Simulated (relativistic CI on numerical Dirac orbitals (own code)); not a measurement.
## Level scheme of Fr40+

Computed by Dirac-Coulomb-Breit CI, separate exchange-only KLI orbitals for each configuration, QED by a radiative potential, unscaled Slater integrals (own radial code, finite nucleus).

CI space (outside the closed core [Ar] 3d10): 4s2 4p6 4d10 4f, 4s2 4p6 4d9 4f2, 4s2 4p6 4d10 5s, 4s2 4p5 4d10 4f2, 4s2 4p6 4d10 5p, 4s 4p6 4d10 4f2, 4s2 4p6 4d10 5d, 4s2 4p6 4d9 4f 5s, 4s2 4p6 4d10 5f, 4s2 4p6 4d9 4f 5p, 4s2 4p6 4d10 5g, 4s2 4p6 4d10 6s, 4s2 4p6 4d10 6p, 4s2 4p5 4d10 4f 5s, 4s2 4p6 4d10 6d, 4s2 4p6 4d9 4f 5f, 4s2 4p6 4d10 6f, 4s2 4p6 4d10 7s, 4s 4p6 4d10 5s2, 4s2 4p6 4d10 7p, 4s2 4p5 4d10 4f 5d, 4p6 4d10 4f3, 4p6 4d9 4f4, 4p5 4d10 4f4. Double excitations out of closed p, d and f shells are left out; levels of such configurations are missing from the list, as are those of other unlisted configurations, and high levels can miss mixing partners. These lack a partner that the ground configuration has and come out too high: 4s2 4p6 4d9 4f 5s, 4s2 4p6 4d9 4f 5p, 4s2 4p5 4d10 4f 5s, 4s2 4p6 4d9 4f 5f, 4s2 4p5 4d10 4f 5d.

The lowest level is 4s2 4p6 4d10 4f 2F°_5/2, with 100 % of that term; Hund's rules for 4s2 4p6 4d10 4f give 2F° with J = 5/2, in agreement.

```csv
No.,Configuration,Term,J,E (eV),%,Landé g,Lifetime (s)
1,4s2 4p6 4d10 4f,2F°,5/2,0.000,100,0.851,
2,4s2 4p6 4d10 4f,2F°,7/2,10.833,100,1.138,1.30e-04
3,4d9 4f2(3H),4F,3/2,257.358,89,0.449,7.14e-09
4,4d9 4f2(3H),4F,5/2,257.822,46,0.918,4.39e-09
5,4d9 4f2(3H),4G,7/2,260.815,39,1.006,5.90e-09
6,4d9 4f2(3H),2K,13/2,263.391,44,0.970,6.55e+00
7,4d9 4f2(3H),4H,9/2,264.786,35,0.994,1.90e-08
8,4d9 4f2(3H),4G,5/2,265.315,24,1.029,2.53e-09
9,4d9 4f2(3H),4I,11/2,266.675,33,0.971,4.90e-03
10,4d9 4f2(3H),4F,7/2,267.870,39,1.175,2.41e-09
11,4d9 4f2(3F),4D,3/2,268.127,44,1.096,6.75e-10
12,4d9 4f2(3H),4G,7/2,269.079,40,1.034,9.56e-09
13,4d9 4f2(3F),4F,9/2,270.165,51,1.219,1.71e-09
14,4d9 4f2(3F),4P,1/2,270.396,56,1.659,5.46e-05
15,4d9 4f2(3H),4F,5/2,271.184,39,0.947,1.13e-10
16,4d9 4f2(3H),4K,15/2,271.369,73,1.085,1.56e-04
17,4d9 4f2(3F),4H,9/2,272.368,28,1.015,3.76e-08
18,4d9 4f2(3P),4D,7/2,273.073,37,1.119,1.45e-09
19,4d9 4f2(3F),4H,11/2,273.099,47,1.166,1.22e-04
20,4d9 4f2(3F),4H,13/2,274.419,46,1.139,3.29e-04
21,4d9 4f2(3F),4D,5/2,275.556,32,1.086,1.35e-09
22,4d9 4f2(3H),4K,17/2,275.571,59,1.123,1.76e-03
23,4d9 4f2(3H),2H,9/2,275.978,46,0.994,8.70e-09
24,4d9 4f2(3H),4I,13/2,277.186,42,1.058,7.97e-05
25,4d9 4f2(3H),4G,9/2,277.426,43,1.103,3.73e-09
26,4d9 4f2(1G),2H,11/2,277.448,30,1.061,8.84e-05
27,4d9 4f2(1G),2D,3/2,277.558,66,0.963,3.05e-10
28,4d9 4f2(3F),2G,7/2,278.078,34,1.082,2.25e-10
29,4d9 4f2(3F),4D,1/2,278.324,41,0.869,6.61e-06
30,4d9 4f2(3P),4D,5/2,279.831,34,1.200,5.96e-11
31,4d9 4f2(3F),4P,3/2,281.035,35,1.111,7.54e-11
32,4d9 4f2(3F),4H,11/2,281.428,51,1.137,5.20e-05
33,4d9 4f2(1I),2G,9/2,282.836,42,1.054,1.93e-10
34,4d9 4f2(1D),2F,7/2,283.088,32,1.138,2.46e-10
35,4d9 4f2(1I),2L,17/2,283.374,59,1.102,9.61e-05
36,4d9 4f2(3H),4I,15/2,283.675,66,1.145,2.19e-04
37,4d9 4f2(1G),2I,13/2,284.274,54,1.126,8.98e-05
38,4d9 4f2(3H),2F,7/2,284.303,36,1.105,4.84e-10
39,4d9 4f2(1D),2D,5/2,285.492,32,1.148,2.78e-11
40,4d9 4f2(3H),2H,11/2,285.994,48,1.108,1.33e-05
41,4d9 4f2(3P),4F,9/2,287.051,38,1.130,1.10e-10
42,4d9 4f2(1G),2H,11/2,287.089,49,1.114,3.82e-05
43,4d9 4f2(3H),4G,5/2,287.201,32,0.915,6.72e-12
44,4d9 4f2(3P),4F,7/2,288.293,44,1.162,3.96e-11
45,4d9 4f2(3F),4H,13/2,288.331,48,1.132,1.17e-04
46,4d9 4f2(1D),2G,9/2,288.936,55,1.142,2.08e-11
47,4d9 4f2(1G),2D,3/2,289.198,27,1.180,1.78e-10
48,4d9 4f2(1D),2P,3/2,289.797,46,1.172,6.37e-11
49,4d9 4f2(1D),2P,1/2,290.136,41,1.433,2.31e-05
50,4d9 4f2(3P),2F,5/2,290.898,50,1.019,6.04e-10
51,4d9 4f2(3P),4P,5/2,291.692,40,1.289,7.43e-11
52,4d9 4f2(3H),4H,7/2,291.769,43,0.870,3.40e-12
53,4d9 4f2(1I),2K,15/2,292.006,64,1.051,7.35e-05
54,4d9 4f2(1I),2H,11/2,292.763,52,1.037,2.01e-05
55,4s2 4p6 4d9 4f2,2P,3/2,294.355,32,0.935,3.61e-12
56,4d9 4f2(3P),4F,9/2,297.940,39,1.143,1.51e-11
57,4d9 4f2(1I),2I,13/2,298.199,49,1.085,3.53e-05
58,4d9 4f2(1D),2F,7/2,298.212,46,1.138,2.23e-09
59,4d9 4f2(3H),4F,7/2,298.844,29,1.094,4.33e-12
60,4d9 4f2(3H),4F,9/2,300.150,40,1.117,7.79e-12
61,4d9 4f2(3H),4K,11/2,301.126,63,0.825,2.34e-06
62,4d9 4f2(3P),2P,1/2,301.306,54,0.919,2.79e-05
63,4d9 4f2(3P),2D,3/2,302.519,34,1.217,2.50e-10
64,4d9 4f2(3P),4P,5/2,303.194,41,1.279,4.17e-12
65,4d9 4f2(1D),2F,5/2,305.199,56,0.852,1.13e-10
66,4d9 4f2(3H),2H,9/2,307.253,47,0.847,1.07e-10
67,4d9 4f2(1S),2D,5/2,309.925,72,1.141,6.00e-11
68,4d9 4f2(3F),2P,1/2,310.613,63,0.686,2.04e-06
69,4d9 4f2(3F),4H,7/2,310.764,54,0.845,1.18e-11
70,4d9 4f2(3H),4K,13/2,311.955,52,0.976,2.00e-06
```

Energies count from the lowest computed level; ° marks odd parity; lifetimes are radiative, by E1, M1, E2, M2, E3 decay to levels of this space only. Percentages are summed over parent terms; the parents shown are those of the largest component, closed shells are left out there.

The mean weight of the leading LS term, summed over parents, in these 70 levels is 47 %, and that of the leading jj configuration (from the same eigenvectors) 79 %, so jj coupling describes them better and the LS labels are nominal.

At this charge energies of transitions that change n are usually good to better than 1 %, and those within a shell (Δn = 0) to a few per cent.

LS names give the leading component of a level, which can be under half, so a name can repeat, a term be missing and a line seem to break the LS rules.

Time and hardware: the calculation behind this took 2.4 s on one thread of Arm Neoverse V2. The host was shared with other jobs.
